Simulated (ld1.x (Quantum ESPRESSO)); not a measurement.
## Plane-wave convergence, ultrasoft potential for neodymium

```
Element                 : Nd
Generator               : ld1.x (Quantum ESPRESSO) 7.5
Type                    : ultrasoft
Functional              : LDA (PZ)
Relativity              : fully relativistic
Frozen core             : [Kr] 4d10 4f3
Valence charge          : 11
Reference configuration : 5s2 5p6 5d1 6s2 6p0
Partial waves           : 5s (bound): rcut 2.00, rcutus 2.30 bohr; 6s (bound): rcut 2.00, rcutus 2.30 bohr; 5p (bound): rcut 2.60, rcutus 3.60 bohr; 6p (bound, empty): rcut 2.60, rcutus 3.60 bohr; 5d (bound): rcut 2.40, rcutus 3.15 bohr; 5d channel at 4.2 Ry: rcut 2.40, rcutus 3.15 bohr
Local potential         : all-electron potential smoothed inside 3.10 bohr (lloc = -2)
Core correction         : Bessel-smoothed model core inside 1.90 bohr
Augmentation charge     : PSQ, inside the norm-conserving radii
```

Open shells are filled in proportion to 2j + 1 (rel_dist='average').

The pseudo-atom Hamiltonian at the reference potential is diagonalised in spherical Bessel functions j_l(qr) that vanish at 20 bohr, with q² up to the cutoff. All-electron valence levels (Ry): 5s -3.2167, 6s -0.2950, 5p1/2 -1.9880, 6p1/2 -0.1145, 5p3/2 -1.7459, 6p3/2 -0.0987, 5d3/2 -0.2352, 5d5/2 -0.2184.

Q: How do the lowest levels (Ry) of each channel move with the cutoff, and are there ghosts?

A:

```
cutoff (Ry)     s #1     s #2    s #3  p1/2 #1  p1/2 #2  p1/2 #3  p3/2 #1  p3/2 #2  p3/2 #3  d3/2 #1  d5/2 #1  d5/2 #2    f #1  Σ f·Δε (mRy)
          8  -3.2096  -0.2801  0.0053  -1.9878  -0.1144   0.0441  -1.7458  -0.0817   0.0542  -0.2323  -0.2157   0.0459  0.0953          47.7
         10  -3.2155  -0.2869  0.0041  -1.9880  -0.1144   0.0441  -1.7459  -0.0963   0.0491  -0.2349  -0.2181   0.0458  0.0953          19.1
         12  -3.2163  -0.2914  0.0033  -1.9880  -0.1144   0.0441  -1.7459  -0.0979   0.0486  -0.2350  -0.2182   0.0458  0.0953           8.1
         18  -3.2165  -0.2948  0.0027  -1.9880  -0.1144   0.0441  -1.7459  -0.0985   0.0484  -0.2352  -0.2184   0.0458  0.0953           0.6
         21  -3.2166  -0.2949  0.0027  -1.9880  -0.1144   0.0441  -1.7459  -0.0985   0.0484  -0.2352  -0.2184   0.0458  0.0953           0.2
         25  -3.2167  -0.2949  0.0027  -1.9880  -0.1144   0.0441  -1.7459  -0.0986   0.0484  -0.2352  -0.2184   0.0458  0.0953           0.2
        400  -3.2167  -0.2949  0.0027  -1.9880  -0.1144   0.0441  -1.7459  -0.0986   0.0484  -0.2352  -0.2184   0.0458  0.0953           0.0
```

Result: no extra level below or beside the all-electron valence levels (s, p1/2, p3/2, d3/2, d5/2, f tested); 10 mRy is reached at 12 Ry and 1 mRy at 18 Ry.

Test run stopped at test 6 of 7 (negative rho), 1 before it not solved.

The run behind this took 2.7 s of wall time on one thread (processor not recorded).
